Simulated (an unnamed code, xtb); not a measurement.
One start relaxed at several levels (xtb for GFN2-xTB, else the unnamed code in def2-TZVP; correlated levels with the program's default frozen cores; the unnamed code runs restricted): H2O2Si2, drawn as O1[Si]O[SiH2]1.

```xyz
6

Si     0.2499    -1.3766     1.2144
O     -0.1926     0.2763     1.3540
Si    -0.0725     0.3996    -0.3525
O      0.3695    -1.2516    -0.4937
H      1.0277     1.2895    -0.7537
H     -1.3820     0.6628    -0.9685
```
Charge 0, spin multiplicity 1.

MP2 started from a stationary point reached with PBE/def2-TZVP. Bonds are judged by distance (1.2 times the sum of covalent radii, 1.32 for bridging hydrogen, 1.5 where pieces are held stiffly; atoms across a flat four-ring of two O, N, S or halogen bridges, and doubly bridged s-block atoms, are not joined).

| level | first stationary point | lowering from it (kcal/mol) | final structure | point group | O–Si bonds (Å) | Si–H bonds (Å) | lowest mode (cm⁻¹) | rough cost (core-s, shared machine) |
|---|---|---|---|---|---|---|---|---|
| GFN2-xTB | minimum | 0.0 | same bonds | C2v | 1.666 to 1.696 | 1.447 | 237 | - |
| PBE | minimum | 0.0 | same bonds | C2v | 1.690 to 1.717 | 1.490 | 246 | 50 |
| PBE0 | minimum | 0.0 | same bonds | C2v | 1.671 to 1.694 | 1.480 | 259 | 100 |
| MP2 | minimum | 0.0 | same bonds | C2v | [?] | [?] | [?] | 200 (from a pre-relaxed start) |

Task: Estimate the withheld MP2 entries.

Result: 
- MP2, O–Si bonds (Å): 1.682 to 1.703
- MP2, Si–H bonds (Å): 1.471
- MP2, lowest mode (cm⁻¹): 260
